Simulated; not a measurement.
Start from `C=C1[SiH2][Se]1` and change one element to get `C=C1O[SiH2]1`.

PBE0-D4/def2-TZVP geometries, multiplicity 1.

Scalar relativity is left out up to krypton.

| property | `C=C1[SiH2][Se]1` |
| --- | --- |
| size of the dipole moment (B3LYP/def2-TZVPP) / D | 1.42 |
| HOMO–LUMO gap (PBE0/def2-TZVPP) / eV | 5.63 |
| zero-point energy (PBE0-D4/def2-TZVP) / kJ/mol | 128.9 |
| LUMO energy (PBE0/def2-TZVPP) / eV | -0.83 |
| size of the dipole moment (PBE/def2-TZVPP) / D | 1.21 |
| LUMO energy (B3LYP/def2-TZVPP) / eV | -1.03 |

Task: Give the same properties after the change, and the shifts. (Best estimate.)

Result: Computed: 
| property | `C=C1O[SiH2]1` | shift |
| --- | --- | --- |
| size of the dipole moment (B3LYP/def2-TZVPP) / D | 2.08 | 0.66 |
| HOMO–LUMO gap (PBE0/def2-TZVPP) / eV | 5.99 | 0.36 |
| zero-point energy (PBE0-D4/def2-TZVP) / kJ/mol | 136.0 | 7.1 |
| LUMO energy (PBE0/def2-TZVPP) / eV | -0.94 | -0.11 |
| size of the dipole moment (PBE/def2-TZVPP) / D | 1.82 | 0.61 |
| LUMO energy (B3LYP/def2-TZVPP) / eV | -1.18 | -0.15 |

With PBE0 the HOMO falls by 0.46 eV and the LUMO falls by 0.11 eV, so the gap widens by about 0.35 eV. PBE moves the HOMO by -0.30 eV and ωB97M-V by -0.65 eV. Dipoles are sizes alone; their direction can turn.

B3LYP here is the variant with VWN-RPA as its local correlation; programs differ in this.

Spin–orbit coupling is left out; it splits and shifts lone-pair levels of the heavy atoms by tenths of an eV.

Positive LUMOs are unbound, so they and the gaps depend on the basis.

Wall times of runs on species here (8 atoms): PBE0-D4/def2-TZVPP single point (2 runs), 2.8 to 6 s each; B97M-V/def2-TZVPP single point (2 runs), 9 to 18 s each; wB97M-V/def2-TZVPP single point (2 runs), 10 to 21 s each; PBE0-D4/def2-TZVP relaxation (2 runs), 25 to 46 s each; PBE0-D4/def2-TZVP vibrational analysis (2 runs), 96 s to 3.5 min each. They ran on 2 threads of Arm Neoverse V1. The hosts were shared with other jobs. The program was a development build.
